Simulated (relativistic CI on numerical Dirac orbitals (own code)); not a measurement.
Radial Dirac CI calculation of W.

Command:

```sh
python run_levels.py task.json out
```

Input:

```
atom W  Z=74  charge=0  electrons=74
nucleus A=184  rms_radius_fm=5.3658
hamiltonian dirac-coulomb  breit=on  qed=on  c_scale=1
orbitals kli  potential=per-configuration
slater_scale 1
correlation none
mixing on
grid step=0.0125 r_max=259.4
scf mixing=0.1 start=green max_iterations=150 tolerance=2e-08 node_fill=0.05
configurations
  [Xe] 4f14 5d4 6s2
end
```

Output:

```
SCF 1: [Xe] 4f14 5d4 6s2
 iter      energy (Ha)   residual   last orbital (Ha)
    1    -16139.919307   2.49e+00     -0.44612
    2    -16145.714649   2.03e+00     -0.38429
    3    -16154.704761   8.64e-01     -0.22595
    4    -16154.624941   9.05e-01     -0.22473
    5    -16155.497914   5.10e-01     -0.25450
    6    -16156.018700   1.84e-01     -0.31335
    7    -16156.033030   1.57e-01     -0.31413
    8    -16156.070674   6.17e-02     -0.33459
    9    -16156.066984   7.31e-02     -0.33817
   10    -16156.073705   4.72e-02     -0.34479
   11    -16156.073752   4.71e-02     -0.34451
   12    -16156.079635   1.02e-02     -0.36335
   13    -16156.080577   7.34e-04     -0.36879
   14    -16156.080624   1.05e-03     -0.36859
   15    -16156.080625   2.79e-04     -0.36884
   16    -16156.080630   2.37e-04     -0.36885
   17    -16156.080618   9.69e-06     -0.36886
   18    -16156.080618   6.11e-06     -0.36886
   19    -16156.080618   6.05e-06     -0.36886
   20    -16156.080618   8.49e-07     -0.36886
   21    -16156.080618   6.04e-07     -0.36886
   22    -16156.080618   5.62e-07     -0.36886
   23    -16156.080618   4.15e-07     -0.36886
   24    -16156.080618   1.35e-07     -0.36886
   25    -16156.080618   8.63e-08     -0.36886
   26    -16156.080618   1.43e-08     -0.36886
orbital energies (Ha): 4f5/2 -1.4626  4f7/2 -1.3807  5s -3.0432  5p1/2 -1.9925  5p3/2 -1.6356  6s -0.3689  5d3/2 -0.3366  5d5/2 -0.3107
configuration averages (Ha): Dirac-Coulomb, Breit, QED
  5d4                         -16156.080618   17.179388   11.671262
levels: no., configuration, term, J, E (cm-1), weight
   1 5d4                    5D   0                0.0  0.88
   2 5d4                    5D   1             1024.9  0.94
   3 5d4                    5D   2             2435.0  0.97
   4 5d4                    5D   3             3977.0  0.96
   5 5d4                    5D   4             5559.7  0.92
   6 5d4                    3P   0            12467.0  0.78
   7 5d4                    3H   4            13382.5  0.70
   8 5d4                    3H   5            15554.3  0.85
   9 5d4                    3P   1            16010.9  0.91
  10 5d4                    3G   3            16107.1  0.57
  11 5d4                    3F   2            16799.1  0.90
  12 5d4                    3H   6            16872.9  0.86
  13 5d4                    3F   4            18142.1  0.46
  14 5d4                    3P   2            19993.7  0.76
lowest total energy -16127.335503 Ha
end: converged
```

Against the reference input this run has: SCF mixing 0.1. The reference run ends at -16127.335503 Ha with Breit and QED terms. The change (SCF mixing 0.1) leaves the energy and the levels as they were.

With so few configurations and no correlation, terms lie too far apart (by 10 to 50 % or more near neutrality), their order can be wrong, and levels of other configurations are missing. Terms and fine structure of an open d or f shell near neutrality can be off by tens of per cent either way.
